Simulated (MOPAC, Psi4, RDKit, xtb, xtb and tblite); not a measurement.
Two geometries of SMILES c1c(OC)ccc(c1)C(C)=O (C9H10O2), singlet, relaxed at GFN2-xTB with one dihedral held; other torsions can differ between them too.

Structure A

```
21

C     -3.8533     0.1159     0.5396
O     -2.7791    -0.7464     0.8312
C     -1.5172    -0.3367     0.5482
C     -0.5008    -1.2508     0.8422
C      0.8178    -0.9351     0.6079
C      1.1626     0.3034     0.0655
C      2.5604     0.6646    -0.2732
C      3.6194     0.1792     0.6885
O      2.8334     1.2838    -1.2762
C      0.1439     1.1952    -0.2574
C     -1.1808     0.8961    -0.0052
H     -4.7512    -0.4204     0.8420
H     -3.7830     1.0505     1.1051
H     -3.9089     0.3400    -0.5302
H     -0.7808    -2.2084     1.2521
H      1.5826    -1.6617     0.8355
H      4.5430     0.7275     0.5220
H      3.8096    -0.8766     0.5026
H      3.2906     0.2957     1.7177
H      0.4082     2.1430    -0.7023
H     -1.9398     1.6216    -0.2516
```

Structure B

```
21

C      3.8191     0.1035     0.5621
O      2.7449    -0.7871     0.7440
C      1.4848    -0.3527     0.4739
C      0.4624    -1.2781     0.6951
C     -0.8506    -0.9440     0.4463
C     -1.1769     0.3229    -0.0288
C     -2.6046     0.6977    -0.2714
C     -3.1581     0.1585    -1.5671
O     -3.2510     1.3536     0.5048
C     -0.1634     1.2474    -0.2298
C      1.1601     0.9165     0.0075
H      4.7122    -0.4514     0.8447
H      3.7235     0.9852     1.2038
H      3.9066     0.4206    -0.4822
H      0.7280    -2.2548     1.0672
H     -1.6321    -1.6667     0.6297
H     -4.2051     0.4284    -1.6772
H     -2.5826     0.5643    -2.3971
H     -3.0478    -0.9238    -1.5851
H     -0.4083     2.2391    -0.5809
H      1.9230     1.6581    -0.1685
```

Task: Which is lower in energy at the level B3LYP-D3(BJ)/def2-SVP // GFN2-xTB (Psi4), and by how much?

Result: A is lower, by 21.12 kJ/mol (dihedral C5–C6–C7–O9: 140° in A, 100° in B).

E(B) − E(A) in kJ/mol at the other levels, on the same two geometries: GFN2-xTB (xtb and tblite) 10.50; MMFF94 // GFN2-xTB (RDKit) 16.66; B3LYP/def2-SVP // GFN2-xTB (Psi4) 20.79; PBE/def2-SVP // GFN2-xTB (Psi4) 21.80; PBE-D3(BJ)/def2-SVP // GFN2-xTB (Psi4) 21.94; UFF // GFN2-xTB (RDKit) 21.03; PM7, restricted, heats of formation // GFN2-xTB (MOPAC) 4.31; AM1, restricted, heats of formation // GFN2-xTB (MOPAC) 5.63; GFN1-xTB // GFN2-xTB (xtb) 12.27.
